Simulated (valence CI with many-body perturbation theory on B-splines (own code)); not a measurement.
E1 transitions of Bk66+

Method: relativistic CI+MBPT: three valence electrons over a frozen Dirac-Fock core [Ar] 3d10, radial functions for each j: 11 s, 11 p, 9 d, 7 f, 5 g, 2 h, 1 i, with the one-electron correlation potential Σ1, the two-electron term Σ2, the three-electron term Σ3, Breit, model QED; selected CI, second order for the rest (own B-spline code, finite nucleus).

The last digits are not significant, and no measured levels were compared; by estimate large intervals hold to a few tenths of a per cent, small ones and those within an open d or f shell to about a per cent.

Lines 1 to 50 of 281 in falling wavelength, among levels below 1539.9 eV, chosen from the strongest by gf and those to the six lowest levels. Wavelengths and rates use the calculated energies. Electric multipoles are in the length gauge, E1 and E2 with the static RPA response of the core. Weak lines are less certain than strong ones. Lines between different terms over intervals too small for the method are left out, as are lines whose strength nearly cancels. The highest levels of a list are the least certain.

Levels are named by their leading jj configuration (3d3/2^4 stands for four electrons in 3d with j = 3/2), which in mixed levels can hold well under half, so a name can repeat and another be missing. Letters in brackets count levels of one name in rising energy.

```
λ vac (nm)                          Upper                       Lower   A (s⁻¹)  S (a.u.)
     8.977      (4p1/2 4p3/2 4d3/2) J=7/2  (4s 4p3/2 4d3/2) J=5/2 [b]  1.69e+10  4.84e-02
     8.734         (4s 4p1/2 4d3/2) J=5/2          (4s^2 4d3/2) J=3/2  2.92e+10  5.75e-02
     8.729     (4s 4p1/2 4p3/2) J=3/2 [a]          (4s^2 4p3/2) J=3/2  6.07e+09  7.97e-03
     8.446      (4p1/2 4p3/2 4d5/2) J=9/2  (4s 4p3/2 4d5/2) J=7/2 [b]  1.54e+10  4.59e-02
     8.249  (4p1/2 4p3/2 4d5/2) J=7/2 [b]  (4s 4p3/2 4d5/2) J=5/2 [b]  3.04e+10  6.74e-02
     8.194          (4p1/2 4p3/2^2) J=5/2          (4s 4p3/2^2) J=3/2  2.60e+10  4.23e-02
     8.152          (4p1/2^2 4d3/2) J=3/2  (4s 4p1/2 4d3/2) J=3/2 [b]  2.87e+10  3.07e-02
     8.100         (4s 4p1/2 4f5/2) J=7/2          (4s^2 4f5/2) J=5/2  4.47e+10  9.39e-02
     8.055         (4s 4p1/2 4d5/2) J=7/2          (4s^2 4d5/2) J=5/2  4.15e+10  8.56e-02
     7.994         (4s 4p1/2 4p3/2) J=5/2          (4s^2 4p3/2) J=3/2  3.58e+10  5.41e-02
     7.969         (4s 4p1/2 4f7/2) J=9/2          (4s^2 4f7/2) J=7/2  5.44e+10  1.36e-01
     7.959          (4p1/2^2 4d3/2) J=3/2      (4s 4p1/2 4d3/2) J=1/2  2.63e+10  2.62e-02
     7.845  (4p1/2 4p3/2 4d3/2) J=5/2 [b]  (4s 4p3/2 4d3/2) J=5/2 [b]  1.83e+10  2.62e-02
     7.820      (4p1/2 4p3/2 4d5/2) J=9/2  (4s 4p3/2 4d5/2) J=7/2 [a]  1.95e+10  4.59e-02
     7.815  (4p1/2 4p3/2 4d3/2) J=5/2 [a]  (4s 4p3/2 4d3/2) J=5/2 [a]  2.84e+10  4.02e-02
     7.790     (4s 4p1/2 4f7/2) J=7/2 [b]          (4s^2 4f7/2) J=7/2  4.30e+10  8.03e-02
     7.776  (4p1/2 4p3/2 4d3/2) J=5/2 [a]  (4s 4p3/2 4d3/2) J=3/2 [a]  1.80e+10  2.51e-02
     7.762     (4s 4p1/2 4f5/2) J=5/2 [b]          (4s^2 4f5/2) J=5/2  4.22e+10  5.85e-02
     7.726         (4s 4p1/2 4f5/2) J=3/2          (4s^2 4f5/2) J=5/2  5.09e+10  4.64e-02
     7.725  (4p1/2 4p3/2 4d5/2) J=3/2 [b]  (4s 4p3/2 4d5/2) J=3/2 [b]  3.32e+10  3.02e-02
     7.705      (4p1/2 4p3/2 4d5/2) J=1/2  (4s 4p3/2 4d5/2) J=3/2 [b]  5.40e+10  2.44e-02
     7.698         (4s 4p1/2 4d3/2) J=1/2          (4s^2 4d3/2) J=3/2  5.24e+10  2.36e-02
     7.684         (4s 4p1/2 4f7/2) J=5/2          (4s^2 4f7/2) J=7/2  5.12e+10  6.88e-02
     7.641          (4p1/2^2 4p3/2) J=3/2  (4s 4p1/2 4p3/2) J=3/2 [b]  3.88e+10  3.42e-02
     7.627     (4s 4p1/2 4d5/2) J=5/2 [b]          (4s^2 4d5/2) J=5/2  4.08e+10  5.36e-02
     7.611  (4p1/2 4p3/2 4d3/2) J=3/2 [a]  (4s 4p3/2 4d3/2) J=3/2 [a]  3.19e+10  2.78e-02
     7.602      (4p1/2 4p3/2 4d3/2) J=7/2      (4s 4p3/2 4d3/2) J=7/2  3.52e+10  6.10e-02
     7.592             (4s 4p1/2^2) J=1/2          (4s^2 4p1/2) J=1/2  8.36e+10  3.61e-02
     7.558  (4p1/2 4p3/2 4d5/2) J=5/2 [a]  (4s 4p3/2 4d5/2) J=3/2 [a]  3.39e+10  4.34e-02
     7.549          (4p1/2^2 4d5/2) J=5/2      (4s 4p1/2 4d5/2) J=3/2  4.37e+10  5.57e-02
     7.525     (4s 4p1/2 4d3/2) J=3/2 [b]          (4s^2 4d3/2) J=3/2  3.62e+10  3.05e-02
     7.519         (4s 4p1/2 4d5/2) J=3/2          (4s^2 4d5/2) J=5/2  5.39e+10  4.52e-02
     7.458  (4p1/2 4p3/2 4d5/2) J=3/2 [b]      (4s 4p3/2 4d5/2) J=1/2  4.14e+10  3.39e-02
     7.443          (4p1/2^2 4d5/2) J=5/2  (4s 4p1/2 4d5/2) J=5/2 [b]  5.37e+10  6.55e-02
     7.430  (4p1/2 4p3/2 4d5/2) J=5/2 [b]  (4s 4p3/2 4d5/2) J=7/2 [b]  3.00e+10  3.64e-02
     7.420  (4p1/2 4p3/2 4d5/2) J=7/2 [b]  (4s 4p3/2 4d5/2) J=7/2 [b]  1.45e+10  2.33e-02
     7.414          (4p1/2^2 4f5/2) J=5/2      (4s 4p1/2 4f5/2) J=3/2  5.46e+10  6.59e-02
     7.391          (4p1/2 4p3/2^2) J=1/2          (4s 4p3/2^2) J=1/2  8.43e+10  3.36e-02
     7.382          (4p1/2^2 4f5/2) J=5/2  (4s 4p1/2 4f5/2) J=5/2 [b]  6.61e+10  7.87e-02
     7.359          (4p1/2^2 4f7/2) J=7/2      (4s 4p1/2 4f7/2) J=5/2  7.44e+10  1.17e-01
     7.264          (4p1/2^2 4f7/2) J=7/2  (4s 4p1/2 4f7/2) J=7/2 [b]  7.57e+10  1.14e-01
     7.260  (4p1/2 4p3/2 4d5/2) J=3/2 [a]  (4s 4p3/2 4d5/2) J=5/2 [a]  7.68e+10  5.80e-02
     7.208     (4s 4p1/2 4p3/2) J=3/2 [b]          (4s^2 4p3/2) J=3/2  5.51e+10  4.07e-02
     7.151  (4p1/2 4p3/2 4d5/2) J=5/2 [a]  (4s 4p3/2 4d5/2) J=5/2 [a]  3.83e+10  4.14e-02
     7.115          (4p1/2^2 4f7/2) J=7/2      (4s 4p1/2 4f7/2) J=9/2  1.08e+11  1.54e-01
     7.100          (4p1/2^2 4f5/2) J=5/2      (4s 4p1/2 4f5/2) J=7/2  1.13e+11  1.20e-01
     7.100         (4s 4p1/2 4p3/2) J=1/2          (4s^2 4p3/2) J=3/2  6.32e+10  2.23e-02
     7.089          (4p1/2^2 4d3/2) J=3/2      (4s 4p1/2 4d3/2) J=5/2  1.23e+11  8.63e-02
     7.076          (4p1/2^2 4d5/2) J=5/2      (4s 4p1/2 4d5/2) J=7/2  1.11e+11  1.17e-01
     6.970  (4p1/2 4p3/2 4d5/2) J=7/2 [a]      (4s 4p3/2 4d5/2) J=9/2  9.06e+10  1.21e-01
```

The run behind this took 2.1 min (wall time) on one thread of Arm Neoverse V1. The host was shared, so the time is rough.
